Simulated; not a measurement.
Correlation energies from several functionals, in hartree. Species: Fr46+ [Kr] 4d5; B+ [He] 2s2; Fr4+ [Hg] 6p3. Method: non-relativistic Kohn-Sham, LDA (Slater exchange, Perdew-Wang correlation), spin-polarised, spherical densities, point nucleus; computed with a radial shooting solver on a logarithmic mesh with Libxc functionals. Every spin shell is full or empty, so the densities are truly spherical. Functionals are evaluated on that one density, not self-consistently.

| functional | Fr46+ | B+ | Fr4+ |
|---|---|---|---|
| PW92 | -5.0864 | -0.25161 | -8.8839 |
| PZ | -5.0900 | -0.25141 | -8.8909 |
| Wigner | -2.2005 | -0.19345 | -4.4542 |
| LYP | -2.3121 | -0.10694 | -4.5721 |
| PW91 | -2.7881 | -0.10246 | -5.6096 |
| TPSS | -2.4850 | -0.093280 | -5.2189 |
| revTPSS | -2.5007 | -0.098592 | -5.2591 |
| SCAN | -2.4919 | -0.091089 | -5.2536 |
| B95 | -3.5150 | -0.10576 | -6.5364 |
| Tao-Mo | -2.4082 | -0.070309 | -5.1114 |

Cost: 3 timed runs behind this took 0.08 to 0.25 s of wall time each, on one thread (processor not recorded).
